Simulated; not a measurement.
Reactions of CH₆BFGeS (`FB(S)[CH2][GeH3]`).

Isolated molecules relaxed with PBE0-D4/def2-TZVP; ΔE leaves out vibrations. CBS: MP2 limit from def2 TZ/QZ plus the TZ coupled-cluster correction, frozen cores. This one scheme is used for every species, atoms too. DFT in def2-TZVPP. No spin–orbit coupling; open shells (•) take unrestricted orbitals. Spin–orbit coupling would lower the free atoms: a little for B, C, F, S; clearly for Ge. For Ge outer-core shells are correlated without core-valence functions, so the limit isn't a true one: a few kJ/mol of doubt a bond, and 10 to 20 or more in all where bonds break to atoms. Scalar relativity is left out up to krypton. Each species was taken in one conformer, which may not be the lowest.

| reaction | PBE0-D4 (kcal/mol) | ωB97M-V (kcal/mol) |
| --- | --- | --- |
| `FB(S)[CH2][GeH3]` → B• + C• + F• + Ge• + 6 H• + S• | 923.0 | 924.6 |
| `FB(S)[CH2][GeH3]` + `C=N` → `N=CB(F)S` + `[CH3][GeH3]` | 3.1 | 3.4 |
| `FB(S)[CH2][GeH3]` → `F[B]S`• + `[CH2][GeH3]`• | 107.8 | 112.4 |
| `FB(S)[CH2][GeH3]` + NH₃ → `NB(F)[CH2][GeH3]` + H₂S | -10.2 | -11.5 |
| `FB(S)[CH2][GeH3]` + CH₄ → `CCB(F)S` + GeH₄ | 12.4 | 12.4 |
| `FB(S)[CH2][GeH3]` + H–F → `F[CH2][GeH3]` + `FBS` | 31.7 | 30.4 |
| `FB(S)[CH2][GeH3]` + H₂ → `FB[CH2][GeH3]` + H₂S | 14.4 | 13.3 |
| `FB(S)[CH2][GeH3]` + H₂S → `FB(S)S` + `[CH3][GeH3]` | -10.5 | -9.6 |
| `FB(S)[CH2][GeH3]` + H–F → `FB(F)S` + `[CH3][GeH3]` | -27.8 | -29.5 |
| `FB(S)[CH2][GeH3]` + `BO` → `BO[CH2][GeH3]` + `FBS` | 30.2 | 29.8 |

Q: Give the CCSD(T)/CBS values in the same order. (Estimate.)

A: the program gave: 922.8, 3.6, 111.1, -10.7, 13.4, 33.2, 13.4, -9.3, -27.2, 30.1 kcal/mol.

Largest T1 diagnostic: 0.017, for `F[B]S`•.

Wall times of runs on species here (2 to 12 atoms): PBE0-D4/def2-TZVPP single point (21 runs), 0.05 to 7 s each; wB97M-V/def2-TZVPP single point (21 runs), 0.15 to 26 s each; PBE0-D4/def2-TZVP relaxation (21 runs), 0.15 s to 1.8 min each; PBE0-D4/def2-TZVP vibrational analysis (18 runs), 0.15 s to 2.4 min each. They ran on 2 to 4 threads of various AMD EPYC, Arm Neoverse and Intel Xeon processors (where recorded). Some hosts were shared, so the times are rough. The program was a development build.
